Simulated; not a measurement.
Ts I, configuration [Rn] 5f14 6d10 7s2 7p5 (a chosen configuration; the ground configuration is not known).

Calculated with a radial shooting solver on a logarithmic mesh with Libxc functionals: scalar-relativistic Kohn-Sham, exchange-only B88, spin-polarised, spherical densities, point nucleus; open shells are filled with parallel spins first (spin-orbit coupling, left out, can overturn this in heavy ions).

Energy parts (eV):
| part | energy |
|---|---|
| total | -1447116.06 |
| kinetic | 2073834.96 |
| electron-nucleus | -4003582.54 |
| Hartree | 502863.17 |
| exchange | -20231.65 |

Orbitals (lengths in bohr, moments of r in powers of bohr; <r^-3> diverges for s and p1/2):
orbital	occ.	eigenvalue (eV)	<1/r>	<r^-3>	<r>	<r^2>
1s up	1	-220278.5	222.6	-	0.008819	0.0001160
1s down	1	-220278.5	222.6	-	0.008819	0.0001160
2s up	1	-45970.03	52.08	-	0.03726	0.001682
2s down	1	-45970.02	52.08	-	0.03726	0.001682
2p up	3	-32807.83	33.37	145200	0.03921	0.001901
2p down	3	-32807.83	33.37	145200	0.03921	0.001901
3s up	1	-12449.12	18.05	-	0.09828	0.01113
3s down	1	-12449.11	18.05	-	0.09828	0.01113
3p up	3	-8971.924	13.09	39010	0.1105	0.01423
3p down	3	-8971.918	13.09	39010	0.1105	0.01423
3d up	5	-7157.131	11.66	3162	0.1026	0.01229
3d down	5	-7157.126	11.66	3162	0.1026	0.01229
4s up	1	-3647.454	7.782	-	0.2099	0.04978
4s down	1	-3647.446	7.782	-	0.2099	0.04978
4p up	3	-2529.841	5.983	11550	0.2417	0.06632
4p down	3	-2529.833	5.983	11550	0.2417	0.06632
4d up	5	-1841.110	5.321	888.2	0.2500	0.07177
4d down	5	-1841.102	5.321	888.2	0.2500	0.07177
4f up	7	-1226.247	4.943	208.4	0.2362	0.06412
4f down	7	-1226.239	4.943	208.4	0.2362	0.06412
5s up	1	-999.3096	3.685	-	0.4110	0.1890
5s down	1	-999.2941	3.685	-	0.4110	0.1890
5p up	3	-624.2693	2.890	3419	0.4854	0.2643
5p down	3	-624.2551	2.890	3419	0.4854	0.2643
5d up	5	-368.8212	2.476	236.1	0.5442	0.3349
5d down	5	-368.8034	2.476	236.1	0.5442	0.3349
5f up	7	-138.5352	2.066	43.04	0.6256	0.4514
5f down	7	-138.5112	2.066	43.04	0.6255	0.4513
6s up	1	-208.9932	1.719	-	0.8148	0.7384
6s down	1	-208.9533	1.719	-	0.8148	0.7385
6p up	3	-101.7388	1.297	774.0	1.025	1.173
6p down	3	-101.7008	1.297	774.1	1.025	1.172
6d up	5	-30.0184	0.9584	37.02	1.354	2.082
6d down	5	-29.8823	0.9611	37.25	1.350	2.067
7s up	1	-24.4757	0.6998	-	1.857	3.859
7s down	1	-24.0555	0.7042	-	1.848	3.821
7p up	3	-5.6083	0.4370	76.71	2.888	9.563
7p down	2	-4.9545	0.4346	76.38	2.919	9.824

The highest occupied level is 7p down at -4.955 eV. The density falls to 0.001 e/bohr^3 at r = 4.91 bohr. Summed over all electrons, <r^2> = 99.27 bohr^2, which gives a Langevin (diamagnetic) susceptibility term of -78.6 x 10^-6 cm^3/mol. Spin moment in Bohr magnetons: 1.

Cost: the run behind this took 0.57 s of wall time on one thread (processor not recorded).
